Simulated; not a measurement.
Consider the isomerisation: `CC[Si]O[SiH3]` → `COC1[SiH2][SiH2]1`.

Program: an electronic-structure code. Geometries: PBE0-D4/def2-TZVP. ΔE: electronic, gas phase. CCSD(T)/CBS adds triple-zeta CCSD(T) − MP2 to the extrapolated MP2 energy (def2 sets, frozen cores). Functionals use def2-TZVPP. One conformer a species, not always the lowest.

Problem. Is it downhill or uphill in electronic energy at CCSD(T)/CBS, and by how much? (Estimate.)

Solution. The program gave: Uphill: ΔE = +326.9 kJ/mol.

Problem. What do these levels give: PBE-D4, revPBE-D4, B97M-V, PBE0-D4, r2SCAN0-D4, revPBE? (An estimate is asked.)

Solution. Computed: PBE-D4 278.1, revPBE-D4 283.1, B97M-V 308.2, PBE0-D4 290.3, r2SCAN0-D4 304.2, revPBE 276.8 kJ/mol.

Largest T1 diagnostic among the species: 0.013.

From BLYP to BHLYP (50 % exact exchange), in def2-TZVPP and without D4, ΔE moves by +24.0 kJ/mol. In def2-TZVPP, CCSD(T) changes the Hartree–Fock value by −34.8 kJ/mol (the triples alone add −8.7 kJ/mol) and MP2 changes it by −30.0 kJ/mol.

Wall times of runs on species here (13 atoms): revPBE-D4/def2-TZVPP single point (2 runs), 1.7 to 2.1 s each; CCSD(T)/def2-TZVPP single point (2 runs), 2.6 to 3.6 min each. They ran on 4 threads of Intel Xeon 6975P-C (where recorded). Some hosts were shared, and the program was a development build.
